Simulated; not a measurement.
Ionisation ladder of astatine, from At to At21+. Each ion is in the ground configuration listed by NIST, and IE = E(next ion) - E(this ion). Method: Dirac Kohn-Sham, exchange-only PBE, spin-unpolarised, spherical densities, finite nucleus; open shells fill j = l - 1/2 first; Fermi nuclear charge, rms radius 5.5391 fm; computed with a radial shooting solver on a logarithmic mesh with Libxc functionals.

species,configuration,E (hartree),"IE, Delta-SCF (eV)",-e(HOMO) (eV),HOMO,"IE, NIST (eV)",kind,error (eV)
At,[Hg] 6p5,-22914.3579,8.578,4.949,6p3/2,9.318,exp.,-0.740
At+,[Hg] 6p4,-22914.0427,16.471,12.379,6p3/2,17.88,semi-emp.,-1.409
At2+,[Hg] 6p3,-22913.4374,25.132,20.689,6p3/2,26.58,semi-emp.,-1.448
At3+,[Hg] 6p2,-22912.5138,38.887,33.708,6p1/2,39.650,semi-emp.,-0.763
At4+,[Hg] 6p1,-22911.0848,49.600,44.158,6p1/2,50.390,semi-emp.,-0.790
At5+,[Hg],-22909.2620,74.035,67.771,6s1/2,72,theory,+2.035
At6+,[Xe] 4f14 5d10 6s1,-22906.5413,86.833,80.368,6s1/2,85,theory,+1.733
At7+,[Xe] 4f14 5d10,-22903.3502,129.57,119.87,5d5/2,130,theory,-0.5
At8+,[Xe] 4f14 5d9,-22898.5885,149.40,139.38,5d5/2,149,theory,+0.4
At9+,[Xe] 4f14 5d8,-22893.0980,169.84,159.52,5d5/2,169,theory,+0.8
At10+,[Xe] 4f14 5d7,-22886.8565,190.84,180.25,5d5/2,192,theory,-1.3
At11+,[Xe] 4f14 5d6,-22879.8431,212.39,201.53,5d5/2,212,theory,+0.4
At12+,[Xe] 4f14 5d5,-22872.0380,234.44,223.33,5d5/2,236,theory,-1.6
At13+,[Xe] 4f14 5d4,-22863.4224,262.58,251.01,5d3/2,263,theory,-0.4
At14+,[Xe] 4f14 5d3,-22853.7727,286.03,274.23,5d3/2,287,theory,-1.0
At15+,[Xe] 4f14 5d2,-22843.2613,309.93,297.91,5d3/2,311,theory,-1.1
At16+,[Xe] 4f14 5d1,-22831.8716,334.27,322.03,5d3/2,335,theory,-0.7
At17+,[Xe] 4f14,-22819.5875,437.84,424.40,5p3/2,452,theory,-14.2
At18+,[Kr] 4d10 4f14 5s2 5p5,-22803.4971,464.93,451.34,5p3/2,481,theory,-16.1
At19+,[Kr] 4d10 4f14 5s2 5p4,-22786.4111,492.34,478.58,5p3/2,510,theory,-17.7
At20+,[Kr] 4d10 4f14 5s2 5p3,-22768.3181,520.04,506.14,5p3/2,540,theory,-20.0
At21+,[Kr] 4d10 4f14 5s2 5p2,-22749.2069,589.07,574.03,5p1/2,600,theory,-10.9

Reference values: NIST Atomic Spectra Database (exp. = measured, semi-emp. = semi-empirical, theory = theoretical value adopted there). Errors are taken from the NIST values before rounding. The ionisation energy per charge of the ion left behind rises most, in proportion, at At7+ ([Xe] 4f14 5d10), from 12.405 to 16.197 eV. Against the entries that are not theoretical the mean signed error is -5.0 % and the largest -7.9 %. Spin polarisation and multiplet splitting are left out, so open shells lie too high by an amount that depends on their filling.

Beside tabulated values, note that spin-unpolarised runs miss the spin-polarisation part of the exchange energy of open shells.

Time and hardware: 23 timed runs behind this took 0.14 to 0.19 s of wall time each (median 0.16 s), on one thread (processor not recorded).
